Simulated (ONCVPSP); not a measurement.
**hydrogen ONCV: all-electron and pseudo phase curves**

- Element: hydrogen
- Generator: ONCVPSP 4.0.1
- Type: optimised norm-conserving Vanderbilt (ONCV)
- Functional: PBEsol
- Relativity: scalar-relativistic
- Frozen core: none
- Valence charge: 1
- Reference configuration: 1s1
- Partial waves: 1s: rc 1.20 bohr, ncon 4, nbas 8, qcut 6.9 1/bohr, 1 projector; p scattering state at 0.03 Ha: rc 1.25 bohr, ncon 4, nbas 7, qcut 6.9 1/bohr, 2 projectors, debl 1.7 Ha
- Local potential: polynomial inside 0.95 bohr (lpopt 5, dvloc0 0 Ha)
- Core correction: none

The phase is arctan(r·R′/R) of the radial function R(r), unwrapped; energies in Ha, scanned from -2 to 5 Ha. A pole is an energy at which the radial function vanishes at the test radius. The pseudo phase is shifted by a multiple of π to meet the all-electron one at the reference energy, and phase errors are pseudo minus all-electron; the curves can meet again beyond the range given. Levels narrower than the energy grid can be missing from the lists of poles.

```csv
channel,radius (bohr),reference energy (Ha),"poles, all-electron","poles, pseudo",unbroken range about the reference energy with phases within 0.05 rad,phase error 1 Ha above the reference energy (rad)
s,1.22,-0.23,1.48,1.50,below 3.5,+0.002
p,1.27,0.03,none,none,the whole range,-0.000
```

Phases in the s channel:

```tsv
E (Ha)	all-electron	pseudo
-1.98	0.747	0.748
-1.62	0.562	0.564
-1.26	0.283	0.285
-0.90	-0.112	-0.111
-0.54	-0.549	-0.548
-0.18	-0.902	-0.902
0.18	-1.144	-1.144
0.54	-1.309	-1.308
0.90	-1.428	-1.426
1.26	-1.521	-1.518
1.62	-1.600	-1.595
1.98	-1.674	-1.666
2.34	-1.748	-1.736
2.70	-1.829	-1.812
3.06	-1.927	-1.900
3.42	-2.057	-2.012
3.78	-2.245	-2.166
4.14	-2.535	-2.394
4.50	-2.965	-2.738
4.86	-3.448	-3.188
```

Run time: the ONCVPSP run behind this needed 1.5 s (wall time) on one thread (processor not recorded).
